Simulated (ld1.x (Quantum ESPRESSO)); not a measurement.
**polonium (Po): RRKJ pseudisation with PBEsol, fully relativistic reference atom.**

- Element: Po
- Generator: ld1.x (Quantum ESPRESSO) 7.5
- Type: norm-conserving RRKJ (Kleinman–Bylander form)
- Functional: PBEsol
- Relativity: fully relativistic
- Frozen core: [Xe] 4f14 5d10
- Valence charge: 6
- Reference configuration: 6s2 6p3.5 (charge +0.5)
- Partial waves: 6s (bound): rc 1.75 bohr; 6p (bound): rc 1.15 bohr
- Local potential: all-electron potential smoothed inside 1.10 bohr (lloc = -2)
- Core correction: Bessel-smoothed model core inside 0.65 bohr
- rho0: 0.01

Open shells are filled in proportion to 2j + 1 (rel_dist='average').

All-electron outer shells of the reference configuration (PBEsol, scalar-relativistic, ld1.x):

| shell | level (eV) | outermost node (bohr) | outermost maximum (bohr) |
| --- | --- | --- | --- |
| 5d | -37.31 | 0.50 | 0.99 |
| 6s | -20.88 | 0.96 | 1.79 |
| 6p | -9.21 | 1.11 | 2.27 |

**Question.** Does the generator finish with these settings?

**Answer.** No. ld1.x (Quantum ESPRESSO) 7.5 stopped with "compute_chi: n is too large": the Bessel-function wave could not be built (negative determinant in compute_phi), and the routine for χ then failed on it.

Time and hardware: the run behind this lasted 0.67 s of wall time on one thread (processor not recorded).
